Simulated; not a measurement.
# Abstraction of Br: C2H7BrSi + CHBrF → C2H7Si + CHBr2F

Species: C2H7BrSi `CC[SiH2]Br`, singlet; CHBrF `F[CH]Br`, doublet; C2H7Si `CC[SiH2]`, doublet; CHBr2F (dibromofluoromethane) `FC(Br)Br`, singlet. A radical takes Br: the energy is the difference in strength between the Si–Br bond broken and the C–Br bond made.

Shapes, held fixed at every level: PBE0-D4/def2-TZVP. Flexible molecules stand in one conformer, not always the lowest. Programs: an electronic-structure code. The zero-point and thermal change to 298 K, harmonic and unscaled (PBE0-D4/def2-TZVP), is +0.1 kJ/mol.

| level | kind | ΔH(298 K) (kJ/mol) | less CCSD(T)/def2-SVP |
| --- | --- | --- | --- |
| MP2/def2-SVP | perturbation theory | +119.8 | -4.0 |
| MP2/def2-TZVPP | perturbation theory | +118.7 | -5.1 |
| HF/def2-SVP | Hartree–Fock | +162.6 | +38.8 |
| BHLYP-D4/def2-TZVPP | global hybrid | +143.1 | +19.3 |
| r2SCAN0-D4/def2-TZVPP | global hybrid | +139.0 | +15.2 |
| wB97X-V/def2-TZVPP | range-separated hybrid | +134.9 | +11.1 |
| CCSD(T)/def2-SVP | coupled cluster or CI | +123.8 | 0.0 |

The highest level, CCSD(T)/def2-SVP, gives ΔH(298 K) = +123.8 kJ/mol; the levels span +118.7 to +162.6. The column of differences is taken from that level and isn't an error. No measured value is set beside it here. Open shells run unrestricted. Relativity is left out for Br. Outer-core shells of Br are correlated, in sets that cover them unevenly.

Run times: 24 timed runs behind this (inputs of 4 to 11 atoms) took 2 s to 1.9 min of wall time each (median 5.5 s), on 2 to 4 threads of various AMD EPYC, Arm Neoverse and Intel Xeon processors (where recorded). For example: BHLYP-D4/def2-TZVPP single point (4 runs), 2 to 5.5 s each; PBE0-D4/def2-TZVP vibrational analysis (4 runs), 41 s to 1.9 min each. This isn't a like-for-like benchmark. Some hosts were shared, and the program was a development build.
